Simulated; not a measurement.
Neutral plutonium: order these configurations by energy. Calculated with a radial shooting solver on a logarithmic mesh with Libxc functionals: scalar-relativistic Kohn-Sham, PBE, spin-polarised, spherical densities, finite nucleus; Fermi nuclear charge, rms radius of each element as measured or else 0.836 A^(1/3) + 0.57 fm. Open shells are filled with parallel spins first. [Rn] 5f5 6d1 7s2; [Rn] 5f5 7s2 7p1; [Rn] 5f6 6d1 7s1; [Rn] 5f6 7s1 7p1; [Rn] 5f6 7s2; [Rn] 5f7 7s1.

Answer. From the lowest, in eV above it: [Rn] 5f6 7s2 0.000; [Rn] 5f6 6d1 7s1 1.542; [Rn] 5f7 7s1 1.564; [Rn] 5f6 7s1 7p1 2.199; [Rn] 5f5 6d1 7s2 2.500; [Rn] 5f5 7s2 7p1 4.229.

Timing: 6 timed runs behind this needed 0.27 to 3.1 s of wall time each (median 0.32 s), on one thread (processor not recorded).
